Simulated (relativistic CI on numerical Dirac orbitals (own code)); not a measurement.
Radial Dirac CI calculation of Es I.

Command:

```sh
python run_levels.py task.json out
```

Input:

```
atom Es  Z=99  charge=0  electrons=99
nucleus A=252  rms_radius_fm=5.8505
hamiltonian dirac-coulomb  breit=off  qed=on  c_scale=1
orbitals kli  potential=per-configuration
slater_scale 1
correlation none
mixing on
grid step=0.0125 r_max=196.9
scf mixing=0.9 start=green max_iterations=150 tolerance=2e-08 node_fill=0.05
configurations
  [Rn] 5f11 7s2
  [Rn] 5f12 7s
  [Rn] 5f11 7s 8s
end
```

Output:

```
SCF 1: [Rn] 5f11 7s2
 iter      energy (Ha)   residual   last orbital (Ha)
    1    -33928.625261   2.19e+00     -0.30847
    2    -33878.307991   5.42e+00     -0.13604
    3    -33949.407522   7.27e-01     -0.68238
    4    -33952.110353   7.05e-01     -0.44154
    5    -33952.636486   3.41e-01     -0.41536
    6    -33952.659183   2.76e-01     -0.36986
    7    -33952.685703   1.72e-01     -0.30135
    8    -33952.695514   1.37e-01     -0.20163
    9    -33952.693772   1.58e-01     -0.19394
   10    -33952.691794   1.78e-01     -0.18606
   11    -33952.694517   1.48e-01     -0.19778
   12    -33952.693650   1.53e-01     -0.19742
   13    -33952.692776   1.66e-01     -0.19230
   14    -33952.691900   1.69e-01     -0.19178
   15    -33952.696437   4.23e-02     -0.22719
   16    -33952.697163   1.32e-01     -0.20201
   17    -33952.695307   1.34e-01     -0.21271
   18    -33952.697561   1.24e-01     -0.21504
   19    -33952.694730   1.36e-01     -0.21064
   20    -33952.694654   1.37e-01     -0.20956
   21    -33952.695138   1.40e-01     -0.20480
   22    -33952.696078   1.17e-01     -0.22774
   23    -33952.697676   7.92e-02     -0.51979
   24    -33952.695317   1.53e-03     -0.39648
   25    -33952.695782   1.87e-04     -0.39720
   26    -33952.695720   3.79e-05     -0.39746
   27    -33952.695729   4.58e-06     -0.39749
   28    -33952.695729   4.03e-07     -0.39748
   29    -33952.695729   4.63e-08     -0.39748
   30    -33952.695729   3.23e-09     -0.39748
SCF 2: [Rn] 5f12 7s
 iter      energy (Ha)   residual   last orbital (Ha)
    1    -33926.003116   2.22e+00     -0.30847
    2    -33864.159053   6.39e+00     -0.12302
    3    -33947.604557   9.62e-01     -0.68994
    4    -33951.644090   8.49e-01     -0.44181
    5    -33952.491265   3.65e-01     -0.41780
    6    -33952.502977   2.26e-01     -0.37675
    7    -33952.511784   1.98e-01     -0.36721
    8    -33952.514543   1.91e-01     -0.36257
    9    -33952.514319   1.91e-01     -0.36259
   10    -33952.455295   1.55e-01     -0.27731
   11    -33952.528040   5.97e-02     -0.27819
   12    -33952.546850   1.01e-02     -0.28662
   13    -33939.096381   2.72e+00     -0.27557
   14    -33952.550003   3.97e-02     -0.28790
   15    -33952.543119   7.69e-03     -0.28281
   16    -33952.548371   7.61e-02     -0.29049
   17    -33952.549577   5.81e-02     -0.28788
   18    -33952.539452   2.65e-02     -0.27655
   19    -33952.537763   3.16e-02     -0.27633
   20    -33952.543565   1.51e-02     -0.27526
   21    -33952.533074   4.79e-02     -0.27478
   22    -33952.549217   6.55e-02     -0.28786
   23    -33952.550015   4.65e-02     -0.28870
   24    -33952.542891   2.67e-03     -0.28937
   25    -33952.543213   2.53e-03     -0.28904
   26    -33952.543733   9.21e-05     -0.28916
   27    -33952.543672   3.86e-04     -0.28921
   28    -33952.543480   1.20e-03     -0.28921
      ... 5 steps not shown
SCF 3: [Rn] 5f11 7s 8s
 iter      energy (Ha)   residual   last orbital (Ha)
    1    -33928.755740   2.18e+00     -0.08427
    2    -33880.136053   5.21e+00     -0.06040
    3    -33949.002715   7.68e-01     -0.25602
    4    -33952.027631   6.77e-01     -0.15105
    5    -33952.520027   3.34e-01     -0.14634
    6    -33952.543535   2.68e-01     -0.12897
    7    -33952.554557   2.31e-01     -0.11918
    8    -33952.577754   5.64e-02     -0.08130
    9    -33952.576718   9.38e-02     -0.08707
   10    -33952.575666   1.38e-03     -0.07340
   11    -33952.575066   7.40e-03     -0.07219
   12    -33952.575334   4.96e-03     -0.07217
   13    -33952.575789   3.05e-04     -0.07213
   14    -33952.575703   1.24e-03     -0.07214
   15    -33952.575825   9.98e-05     -0.07213
   16    -33952.575817   3.73e-06     -0.07213
   17    -33952.575817   4.59e-07     -0.07213
   18    -33952.575817   1.92e-09     -0.07213
orbital energies (Ha): 5d3/2 -5.3356  5d5/2 -4.8526  6s -2.3722  6p1/2 -1.5470  6p3/2 -1.0400  5f5/2 -0.4548  5f7/2 -0.3907  7s -0.3975
configuration averages (Ha): Dirac-Coulomb, Breit, QED
  5f11 7s2                    -33952.695729    0.000000   35.248457
  5f12 7s                     -33952.543747    0.000000   35.247160
  5f11 7s 8s                  -33952.575817    0.000000   35.248145
levels: no., configuration, term, J, E (cm-1), weight
   1 5f11 7s2               4I*  15/2             0.0  0.92
   2 5f11 7s2               2G*  9/2          10094.8  0.39
   3 5f11 7s2               4I*  13/2         11208.3  0.97
   4 5f11 7s2               2H*  11/2         11509.2  0.52
   5 5f11 7s2               2P*  3/2          15672.4  0.33
   6 5f11 7s2               4I*  9/2          19155.5  0.40
   7 5f11 7s2               4I*  11/2         21750.2  0.50
   8 5f11 7s2               4F*  5/2          22699.4  0.52
   9 5f11 7s2               4F*  7/2          22990.7  0.83
  10 5f11 7s2               4S*  3/2          24561.7  0.44
  11 5f11 7s 8s             6I*  17/2         24849.9  0.92
  12 5f11 7s 8s             4I*  15/2         25537.0  0.61
  13 5f11 7s 8s             2I*  13/2         26544.0  0.47
  14 5f11 7s2               2K*  15/2         27045.2  0.80
lowest total energy -33917.616039 Ha
end: converged
```

Against the reference input this run has: Breit term off, end of the grid at 196.9 bohr, SCF mixing 0.9. The reference run ends at -33868.292517 Ha with Breit and QED terms.

With so few configurations and no correlation, terms lie too far apart (by 10 to 50 % or more near neutrality), their order can be wrong, and levels of other configurations are missing. Terms and fine structure of an open d or f shell near neutrality can be off by tens of per cent either way.
